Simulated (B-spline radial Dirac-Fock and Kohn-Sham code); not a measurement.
# Characteristic X-ray lines: Md²⁺

System: Md²⁺, [Rn] 5f13.

These are calculated numbers from a radial finite-basis atomic code; the model is Dirac-Fock ΔSCF + Breit + QED. A line energy is the difference of two single-hole energies; the list is a selection of electric-dipole transitions between resolved j subshells. Correlation and solid-state effects are left out.

```tsv
line	energy (eV)	wavelength (Å)
K-N3	144093.4	0.086044
K-N2	143695.7	0.086282
K-M3	139959.5	0.088586
K-M2	138513.0	0.089511
K-L3	124166.4	0.099853
K-L2	118083.9	0.10500
L1-O3	28109.7	0.44107
L2-O4	27277.5	0.45453
L1-N3	26968.7	0.45973
L1-N2	26571.0	0.46661
L2-N4	26328.3	0.47092
L2-N1	25408.2	0.48797
L1-M3	22834.8	0.54296
L2-M4	22546.5	0.54990
L1-M2	21388.3	0.57968
L3-O5	21210.1	0.58455
L3-O1	20880.3	0.59379
L3-N5	20315.9	0.61028
L3-N4	20245.7	0.61240
L2-M1	19991.6	0.62018
L3-N1	19325.6	0.64155
L3-M5	16736.7	0.74079
L3-M4	16464.0	0.75306
L3-M1	13909.1	0.89139
M3-N5	4522.9	2.7413
M5-N3	3190.2	3.8864
M4-N2	3065.4	4.0447
```
